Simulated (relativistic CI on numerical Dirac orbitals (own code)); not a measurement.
Electric-dipole transitions in Fr41+

These numbers are calculated, not measured: Dirac-Coulomb-Breit CI, KLI orbitals optimised for each configuration, model QED (radiative potential, 1s self-energy scaled to tabulated hydrogen-like ionisation energies), unscaled Slater integrals (own radial code, finite nucleus).

Configurations in the expansion (outside the closed core [Ar] 3d10): 4s²4p⁶4d¹⁰, 4s²4p⁶4d⁹4f, 4s²4p⁵4d¹⁰4f, 4s4p⁶4d¹⁰4f, 4s²4p⁶4d⁹5s, 4s²4p⁶4d⁹5p, 4s²4p⁶4d⁹5d, 4s²4p⁵4d¹⁰5s, 4s²4p⁶4d⁹5f, 4s²4p⁵4d¹⁰5p, 4s²4p⁶4d⁹5g, 4s²4p⁶4d⁹6s, 4s²4p⁵4d¹⁰5d, 4s4p⁶4d¹⁰5s, 4s²4p⁶4d⁹6p, 4s²4p⁶4d⁹6d, 4s²4p⁵4d¹⁰5f, 4p⁶4d¹⁰4f², 4p⁶4d⁹4f³, 4p⁵4d¹⁰4f³, 4p⁶4d⁹4f²5s, 4p⁶4d⁹4f²5p, 4p⁶4d⁹4f²5d. Double excitations out of closed p, d and f shells are left out; levels of such configurations are missing from the list, as are those of other unlisted configurations, and high levels can miss mixing partners. These lack a partner that the ground configuration has and come out too high: 4s²4p⁵4d¹⁰5s, 4s²4p⁶4d⁹5f, 4s²4p⁵4d¹⁰5p, 4s²4p⁶4d⁹5g, 4s²4p⁶4d⁹6s.

| λ vac (Å) | Lower | Upper | A (s⁻¹) | gf | Branching (%) |
| --- | --- | --- | --- | --- | --- |
| 11.723 | 4s²4p⁶4d¹⁰ ¹S0 [1] | 4s²4p⁶4d⁹5f ¹P°1 [90] | 2.54e+13 | 1.57e+00 | 98.5 |
| 12.132 | 4s²4p⁶4d¹⁰ ¹S0 [1] | 4s²4p⁶4d⁹5f ¹P°1 [84] | 3.44e+13 | 2.28e+00 | 99.2 |
| 14.383 | 4s²4p⁶4d⁹4f ³P°0 [2] | 4s²4p⁶4d⁹5g ³D1 [100] | 1.13e+13 | 1.05e+00 | 42.3 |
| 14.408 | 4s²4p⁶4d⁹4f ³P°1 [3] | 4s²4p⁶4d⁹5g ³D2 [103] | 1.25e+13 | 1.94e+00 | 47.4 |
| 14.412 | 4s²4p⁶4d⁹4f ³H°5 [4] | 4s²4p⁶4d⁹5g ³H5 [109] | 3.05e+12 | 1.05e+00 | 12.2 |
| 14.438 | 4s²4p⁶4d⁹4f ³D°2 [5] | 4s²4p⁶4d⁹5g ¹F3 [107] | 5.73e+12 | 1.25e+00 | 22.6 |
| 14.443 | 4s²4p⁶4d⁹4f ¹D°2 [15] | 4s²4p⁶4d⁹5g ³G3 [120] | 1.34e+13 | 2.93e+00 | 52.3 |
| 14.446 | 4s²4p⁶4d⁹4f ³P°1 [3] | 4s²4p⁶4d⁹5g ³D1 [100] | 1.26e+13 | 1.18e+00 | 47.1 |
| 14.449 | 4s²4p⁶4d⁹4f ³H°4 [14] | 4s²4p⁶4d⁹5g ³I5 [116] | 2.40e+13 | 8.28e+00 | 96.1 |
| 14.467 | 4s²4p⁶4d⁹4f ³D°2 [5] | 4s²4p⁶4d⁹5g ³F3 [106] | 8.53e+12 | 1.87e+00 | 33.1 |
| 14.473 | 4s²4p⁶4d⁹4f ³H°5 [4] | 4s²4p⁶4d⁹5g ³I6 [104] | 2.39e+13 | 9.76e+00 | 95.9 |
| 14.495 | 4s²4p⁶4d⁹4f ³F°3 [6] | 4s²4p⁶4d⁹5g ³G4 [108] | 1.53e+13 | 4.35e+00 | 60.5 |
| 14.500 | 4s²4p⁶4d⁹4f ³F°3 [6] | 4s²4p⁶4d⁹5g ¹F3 [107] | 5.00e+12 | 1.10e+00 | 19.7 |
| 14.501 | 4s²4p⁶4d⁹4f ³G°4 [7] | 4s²4p⁶4d⁹5g ³H5 [109] | 1.94e+13 | 6.74e+00 | 77.7 |
| 14.508 | 4s²4p⁶4d⁹4f ³D°2 [5] | 4s²4p⁶4d⁹5g ³D2 [103] | 1.05e+13 | 1.66e+00 | 39.9 |
| 14.511 | 4s²4p⁶4d⁹4f ³G°4 [7] | 4s²4p⁶4d⁹5g ³G4 [108] | 5.27e+12 | 1.50e+00 | 20.8 |
| 14.522 | 4s²4p⁶4d⁹4f ³G°3 [16] | 4s²4p⁶4d⁹5g ¹G4 [123] | 1.37e+13 | 3.90e+00 | 54.9 |
| 14.534 | 4s²4p⁶4d⁹4f ³G°3 [16] | 4s²4p⁶4d⁹5g ³G4 [122] | 7.92e+12 | 2.26e+00 | 31.5 |
| 14.594 | 4s²4p⁶4d⁹4f ¹D°2 [9] | 4s²4p⁶4d⁹5g ¹F3 [107] | 1.20e+13 | 2.69e+00 | 47.4 |
| 14.608 | 4s²4p⁶4d⁹4f ³D°2 [17] | 4s²4p⁶4d⁹5g ³D3 [115] | 1.59e+13 | 3.55e+00 | 60.1 |
| 14.618 | 4s²4p⁶4d⁹4f ³H°6 [8] | 4s²4p⁶4d⁹5g ³I7 [105] | 2.46e+13 | 1.18e+01 | 99.4 |
| 14.623 | 4s²4p⁶4d⁹4f ¹D°2 [9] | 4s²4p⁶4d⁹5g ³F3 [106] | 7.14e+12 | 1.60e+00 | 27.7 |
| 14.639 | 4s²4p⁶4d⁹4f ¹H°5 [18] | 4s²4p⁶4d⁹5g ³I6 [119] | 2.45e+13 | 1.02e+01 | 99.3 |
| 14.655 | 4s²4p⁶4d⁹4f ³F°4 [10] | 4s²4p⁶4d⁹5g ³G5 [110] | 2.04e+13 | 7.23e+00 | 82.1 |
| 14.664 | 4s²4p⁶4d⁹4f ³F°3 [19] | 4s²4p⁶4d⁹5g ³G4 [122] | 1.53e+13 | 4.43e+00 | 60.7 |
| 14.667 | 4s²4p⁶4d⁹4f ³G°4 [20] | 4s²4p⁶4d⁹5g ³H5 [124] | 2.25e+13 | 7.98e+00 | 91.0 |
| 14.683 | 4s²4p⁶4d⁹4f ³G°5 [11] | 4s²4p⁶4d⁹5g ³H6 [111] | 2.19e+13 | 9.19e+00 | 88.9 |
| 14.692 | 4s²4p⁶4d⁹4f ³D°3 [12] | 4s²4p⁶4d⁹5g ¹G4 [112] | 1.84e+13 | 5.36e+00 | 74.3 |
| 14.743 | 4s²4p⁶4d⁹4f ³D°1 [13] | 4s²4p⁶4d⁹5g ³F2 [113] | 1.43e+13 | 2.33e+00 | 60.1 |
| 28.072 | 4s²4p⁶4d⁹4f ¹H°5 [18] | 4s²4p⁵4d¹⁰4f ³G4 [41] | 4.06e+12 | 4.32e+00 | 62.2 |
| 28.105 | 4s²4p⁶4d⁹4f ³H°4 [14] | 4s²4p⁵4d¹⁰4f ³G3 [37] | 4.19e+12 | 3.48e+00 | 64.8 |
| 35.170 | 4s²4p⁶4d¹⁰ ¹S0 [1] | 4s²4p⁶4d⁹4f ¹P°1 [21] | 8.34e+12 | 4.64e+00 | 100.0 |
| 35.294 | 4s²4p⁵4d¹⁰4f ³G5 [26] | 4s4p⁶4d¹⁰4f ³F°4 [61] | 2.12e+12 | 3.57e+00 | 59.8 |
| 35.375 | 4s²4p⁵4d¹⁰4f ³G4 [24] | 4s4p⁶4d¹⁰4f ³F°3 [55] | 2.10e+12 | 2.76e+00 | 59.0 |
| 43.944 | 4s²4p⁶4d⁹4f ³F°4 [10] | 4s²4p⁵4d¹⁰4f ³F4 [28] | 5.52e+11 | 1.44e+00 | 30.7 |
| 44.200 | 4s²4p⁶4d⁹4f ³H°5 [4] | 4s²4p⁵4d¹⁰4f ³G4 [24] | 1.38e+12 | 3.63e+00 | 77.5 |
| 44.259 | 4s²4p⁶4d⁹4f ³H°6 [8] | 4s²4p⁵4d¹⁰4f ³G5 [26] | 1.33e+12 | 4.30e+00 | 75.8 |
| 44.301 | 4s²4p⁶4d⁹4f ³G°5 [11] | 4s²4p⁵4d¹⁰4f ³F4 [28] | 1.01e+12 | 2.66e+00 | 55.9 |
| 44.420 | 4s²4p⁶4d⁹4f ³G°4 [7] | 4s²4p⁵4d¹⁰4f ³F3 [25] | 1.09e+12 | 2.27e+00 | 61.6 |
| 68.712 | 4s²4p⁶4d⁹5p ³F°2 [36] | 4s²4p⁶4d⁹5d ³G3 [67] | 7.37e+11 | 3.65e+00 | 39.1 |
| 68.937 | 4s²4p⁶4d⁹5p ³F°3 [35] | 4s²4p⁶4d⁹5d ³G4 [51] | 7.31e+11 | 4.69e+00 | 38.1 |
| 86.661 | 4s²4p⁶4d⁹5s ³D3 [30] | 4s²4p⁶4d⁹5p ³F°4 [42] | 3.58e+11 | 3.63e+00 | 99.9 |
| 91.926 | 4s²4p⁶4d⁹5d ³G4 [51] | 4s²4p⁶4d⁹5f ³H°5 [78] | 3.96e+11 | 5.52e+00 | 95.1 |
| 100.38 | 4s²4p⁶4d⁹5d ³G5 [57] | 4s²4p⁶4d⁹5f ³H°6 [82] | 3.28e+11 | 6.45e+00 | 99.2 |
| 104.87 | 4s²4p⁶4d⁹5p ³F°4 [42] | 4s²4p⁶4d⁹5d ³G5 [57] | 2.71e+11 | 4.92e+00 | 20.5 |

Terms are leading LS components. Brackets give the number of a level in order of energy, since labels repeat. The list gives strong lines, with weight on those to low levels, without lines whose two gauges differ by over a factor of 2.5, among the lowest 400 of 2658 levels, so that lines to higher ones, which can be the strongest, are missing. Levels whose partners in the same complex of configurations lie outside the list can be far off, and so can their lines. Rates are taken at the computed energies, electric ones in the length gauge.

At this charge energies of transitions that change n are usually good to better than 1 %, and those within a shell (Δn = 0) to a few per cent.

LS names give the leading component of a level, which can be under half, so a name can repeat, a term be missing and a line seem to break the LS rules.

The run behind this took 3.5 s on one thread of Intel Xeon Platinum 8488C (Sapphire Rapids). The host was shared with other jobs, which can slow a run.
